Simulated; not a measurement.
Ionisation ladder of radon, from Rn I to Rn XXII. Each ion is in the ground configuration listed by NIST, and IE = E(next ion) - E(this ion). Calculated with a radial shooting solver on a logarithmic mesh with Libxc functionals: non-relativistic Kohn-Sham, LDA (Slater exchange, Perdew-Wang correlation), spin-unpolarised, spherical densities, point nucleus; relativity is left out, which matters for an element this heavy.

| species | configuration | E (hartree) | IE, Delta-SCF (eV) | -e(HOMO) (eV) | HOMO | <r> HOMO (bohr) | IE, NIST (eV) | kind | error (eV) |
|---|---|---|---|---|---|---|---|---|---|
| Rn I | [Rn] | -21861.3113 | 11.953 | 7.977 | 6p | 2.53 | 10.749 | exp. | +1.205 |
| Rn II | [Hg] 6p5 | -21860.8721 | 20.429 | 16.069 | 6p | 2.40 | 19.0 | theory | +1.439 |
| Rn III | [Hg] 6p4 | -21860.1213 | 29.567 | 24.898 | 6p | 2.30 | 29 | semi-emp. | +0.167 |
| Rn IV | [Hg] 6p3 | -21859.0348 | 39.251 | 34.325 | 6p | 2.22 | 37 | theory | +2.351 |
| Rn V | [Hg] 6p2 | -21857.5923 | 49.394 | 44.253 | 6p | 2.14 | 53 | theory | -3.506 |
| Rn VI | [Hg] 6p1 | -21855.7771 | 59.911 | 54.598 | 6p | 2.08 | 64 | theory | -4.089 |
| Rn VII | [Hg] | -21853.5754 | 83.238 | 77.250 | 6s | 1.85 | 88 | theory | -4.762 |
| Rn VIII | [Xe] 4f14 5d10 6s1 | -21850.5165 | 95.279 | 89.255 | 6s | 1.80 | 102 | theory | -6.721 |
| Rn IX | [Xe] 4f14 5d10 | -21847.0151 | 159.22 | 148.86 | 5d | 1.03 | 154 | theory | +5.2 |
| Rn X | [Xe] 4f14 5d9 | -21841.1640 | 180.32 | 169.67 | 5d | 1.01 | 174 | theory | +6.4 |
| Rn XI | [Xe] 4f14 5d8 | -21834.5372 | 201.99 | 191.07 | 5d | 0.997 | 195 | theory | +7.0 |
| Rn XII | [Xe] 4f14 5d7 | -21827.1142 | 224.19 | 213.00 | 5d | 0.982 | 218 | theory | +6.2 |
| Rn XIII | [Xe] 4f14 5d6 | -21818.8754 | 246.89 | 235.46 | 5d | 0.967 | 240 | theory | +6.9 |
| Rn XIV | [Xe] 4f14 5d5 | -21809.8022 | 270.09 | 258.41 | 5d | 0.953 | 264 | theory | +6.1 |
| Rn XV | [Xe] 4f14 5d4 | -21799.8767 | 293.75 | 281.84 | 5d | 0.940 | 293 | theory | +0.7 |
| Rn XVI | [Xe] 4f14 5d3 | -21789.0816 | 317.86 | 305.73 | 5d | 0.927 | 317 | theory | +0.9 |
| Rn XVII | [Xe] 4f14 5d2 | -21777.4006 | 342.39 | 330.05 | 5d | 0.915 | 342 | theory | +0.4 |
| Rn XVIII | [Xe] 4f14 5d1 | -21764.8179 | 367.34 | 354.80 | 5d | 0.903 | 367 | theory | +0.3 |
| Rn XIX | [Xe] 4f14 | -21751.3183 | 471.91 | 458.27 | 5p | 0.829 | 488 | theory | -16.1 |
| Rn XX | [Kr] 4d10 4f14 5s2 5p5 | -21733.9758 | 499.40 | 485.61 | 5p | 0.822 | 520 | theory | -20.6 |
| Rn XXI | [Kr] 4d10 4f14 5s2 5p4 | -21715.6232 | 527.17 | 513.24 | 5p | 0.814 | 550 | theory | -22.8 |
| Rn XXII | [Kr] 4d10 4f14 5s2 5p3 | -21696.2499 | 555.21 | 541.15 | 5p | 0.807 | 580 | theory | -24.8 |

Reference values: NIST Atomic Spectra Database (exp. = measured, semi-emp. = semi-empirical, theory = theoretical value adopted there). Errors are taken from the NIST values before rounding. The ionisation energy per charge of the ion left behind rises most, in proportion, at Rn IX ([Xe] 4f14 5d10), from 11.910 to 17.691 eV. Relativity is left out here, which matters for elements this heavy. Spin polarisation and multiplet splitting are left out, so open shells lie too high by an amount that depends on their filling.

Beside tabulated values, note that spin-unpolarised runs miss the spin-polarisation part of the exchange energy of open shells.

Timing: 23 timed runs behind this took 0.09 to 0.12 s of wall time each (median 0.11 s), on one thread (processor not recorded).
